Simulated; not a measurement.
Reactions of `B[SiH](C)CC`.

Isolated molecules relaxed with PBE0-D4/def2-TZVP; ΔE leaves out vibrations. CBS: MP2 limit from def2 TZ/QZ plus the TZ coupled-cluster correction, frozen cores. This one scheme is used for every species. Each species was taken in one conformer, which may not be the lowest.

(1) Order these by ΔE at CCSD(T)/CBS, lowest first. (Estimate.)
A. `B[SiH](C)CC` + `CC(O)CO` → `B[SiH](C)CO` + `CCC(C)O`
B. `B[SiH](C)CC` + `CNBN` → `CN(C)BN` + `B[SiH](C)C`
C. `B[SiH](C)CC` + H₂ → `CC[SiH2]C` + BH₃
D. `B[SiH](C)CC` + `C[N](C)[AlH2]` → `B[SiH](C)C` + `CC[N](C)[AlH2]`
E. `B[SiH](C)CC` → `BCC[SiH2]C`
F. `B[SiH](C)CC` + `[SiH3][SiH2]N[SiH2]Cl` → `BN([SiH2][SiH3])[SiH2]Cl` + `CC[SiH2]C`
G. `B[SiH](C)CC` → `BC` + `CC[SiH]`

Largest T1 diagnostic: 0.012, for `BN([SiH2][SiH3])[SiH2]Cl`.

Answers

(1) F (-151.1 kJ/mol), C (-41.0 kJ/mol), E (-24.9 kJ/mol), D (-13.3 kJ/mol), B (+13.0 kJ/mol), A (+25.5 kJ/mol), G (+203.1 kJ/mol).

Wall times of runs on species here: PBE0-D4/def2-TZVP vibrational analysis (13 runs), 0.15 s to 6.3 min each. They ran on 2 to 4 threads of various AMD EPYC, Arm Neoverse and Intel Xeon processors (where recorded). Some shared hosts; development build.
